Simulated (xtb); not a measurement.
C3H5FO2, SMILES OC(=O)[C@H](C)F. All values are semi-empirical tight-binding results from xtb (GFN2-xTB unless named), good for trends rather than for accurate numbers. Coordinates come from a GFN2-xTB optimisation. The values are those of a single conformer.

Computed properties:
```
Item                                                  Result
---------------------------------------------  -------------
orbital gap                                          4.89 eV
dipole moment                                         0.67 D
zero-point energy                              50.0 kcal/mol
G − E(el) at 298.15 K (modified RRHO)          30.9 kcal/mol
static polarisability (D4 model)                  47.1 bohr³
solvation energy, GFN2-xTB/ALPB(water)         -8.6 kcal/mol
solvation energy, GFN2-xTB/ALPB(acetonitrile)  -8.4 kcal/mol
```

Give the IR lines (harmonic; lines under 4 % of the strongest left out, lines within 3 cm⁻¹ merged). (An estimate is asked for; the answer gives what the named calculation found.)

ν (cm⁻¹): 545 (w), 626 (m), 711 (m), 1039 (w), 1097 (w), 1120 (w), 1138 (s), 1237 (w), 1264 (m), 1280 (w), 1792 (vs), 3435 (w) (against the strongest line: vs over 80 %, s over 45 %, m over 15 %, w over 4 %, vw less)
